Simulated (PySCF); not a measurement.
**Computed structure and properties of [Sm(NC)2]+**

System: [Sm(NC)2]+ (singlet in the valence; each metal's 4f electrons, 5 of them, lie in its core potential, out of spins and levels); start: template (C2v). Method: PySCF 2.14.0, RKS PBE0, Sm lcecp-1-SVP with ECP51, N def2-SVP, C def2-SVP; non-relativistic Hamiltonian with scalar-relativistic core potentials where named; density fitting; no spin-orbit coupling.

Input of the relaxation:

```python
mol = gto.M(atom='''
Sm     0.00000     0.00000    -0.30451
N      2.17100    -0.00000     0.66709
C      3.24800    -0.00000     1.14909
N     -2.17100     0.00000     0.66709
C     -3.24800     0.00000     1.14909''',
    basis={'Sm': 'lcecp-1-SVP', 'N': 'def2-SVP', 'C': 'def2-SVP'},
    ecp={'Sm': 'lcecp-1-SVP'},
    charge=1, spin=0)
mf = dft.RKS(mol, xc='PBE0')
mf.grids.atom_grid = (50, 194)  # f atoms: unpruned, at least (60, 302)
mf = mf.density_fit()  # fitting sets: Sm AutoAux, N def2-universal-JKFIT, C def2-universal-JKFIT
mf.conv_tol = 1e-08; mf.max_cycle = 55
mf.kernel(dm0)  # dm0: converged density of the start geometry
# quasi-Newton relaxation in Cartesian coordinates to a largest gradient under 0.00045 Eh/bohr, steps kept in the point group
```

Run from Python with OMP_NUM_THREADS=2; the lines above give its settings. Where DIIS fails, smearing, a level shift and second-order steps follow.
It took 32 s on 2 threads of Arm Neoverse V2 (shared host), from the converged density of the start.

Course of the relaxation:

```csv
step,energy above end (eV),largest force component within the symmetry (eV/Å)
0,0.8007,3.967
1,0.3590,1.931
2,0.1325,0.795
3,0.0899,0.372
4,0.0358,0.591
5,0.0146,0.355
6,0.0061,0.044
7,0.0054,0.111
8,0.0044,0.190
9,0.0029,0.272
10,0.0013,0.210
11,0.0002,0.029
12,0.0001,0.073
13,0.0000,0.006
14,0.0000,0.001
```

Relaxed geometry (C2v):

```xyz
5

Sm    0.0000    0.0000   -0.5987
N     1.7665    0.0000    0.6237
C     2.7266    0.0000    1.3396
N    -1.7665    0.0000    0.6237
C    -2.7266    0.0000    1.3396
```

| contact | Å |
| --- | --- |
| Sm1–N2 (NC) | 2.148 |
| Sm1–N4 (NC) | 2.148 |

On the finer grid (75, 302):

| Property | Result |
| --- | --- |
| HOMO | -12.73 eV |
| LUMO | -8.16 eV |
| Dipole about the centre of mass | 7.85 D |
| Set of Mulliken populations of Sm1 outside the core potential | s 2.16, p 6.12, d 1.06, f 0.06 |
| D3(BJ) dispersion energy (not in the energies) | -0.112 eV |

```csv
atom,Mulliken (e),Löwdin (e),spin (e)
Sm1,1.61,1.31,0.00
N2,-0.34,-0.25,0.00
C3,0.04,0.10,0.00
N4,-0.34,-0.25,0.00
C5,0.04,0.10,0.00
```

The 4f levels lie in the core potential and are missing. Their spin isn't counted.

On the grid (50, 194), as all that follows. Harmonic modes: a minimum within the noise of the softest modes; lowest 58 cm⁻¹ (negative: unstable), highest 2086 cm⁻¹, zero-point energy 0.356 eV.

Taking off one NC (charge -1, singlet; the rest: singlet) in vacuum, both parts rigid, costs 13.59 eV; the small basis without counterpoise inflates it. Most of it is the attraction of opposite charges; other ways to part are cheaper, and one spin state was tried for the rest.

Rigid scan of NC along the line from its metal:

```tsv
distance to N2 (Å)	energy (eV)
1.85	1.243
1.95	0.480
2.05	0.105
2.15	0.000
2.25	0.080
2.35	0.284
2.55	0.896
2.85	1.969
3.25	3.243
3.75	4.370
```

One start shape was tried, so this needn't be the lowest isomer.

An lcecp potential fixes the number of 4f electrons, so in runs with it no electron can move into or out of that shell.
